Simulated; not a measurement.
input.yaml

```yaml
crystal:
  periodic: [false, false, false]
  atoms:
    - { symbol: Ga, position_ang: [0.038138, -0.009291, -0.081748] }
    - { symbol: H, position_ang: [0.204627, -0.185636, 1.471783] }
    - { symbol: H, position_ang: [1.306683, 0.085374, -1.002901] }
    - { symbol: H, position_ang: [-1.400003, 0.080237, -0.711784] }
    - { symbol: "N", position_ang: [0.303652, -0.248809, 3.729801] }
    - { symbol: H, position_ang: [-0.700977, -0.507873, 3.736464] }
    - { symbol: H, position_ang: [0.24788, 0.785999, 3.708384] }
magnetization:
  spin_polarized: true
  initial_magnetization: 1
basis:
  gaussian: { orbitals: def2-SVP }
hamiltonian:
  xc: pbe0
relax:
  f_tol: 0.03
  max_steps: 50
```

Command:

```bash
$ dft run input.yaml --threads 2 --pin off --max-ram 3072MiB --backend cpu --events-out ev --progress --plain --runs-dir out
```

Hardware: 2 threads of Arm Neoverse V2, on a shared host.

Question: Roughly how long does this run take, and how much memory?

Answer: 39 s, with a peak of 0.17 GiB, for 25 ionic steps.
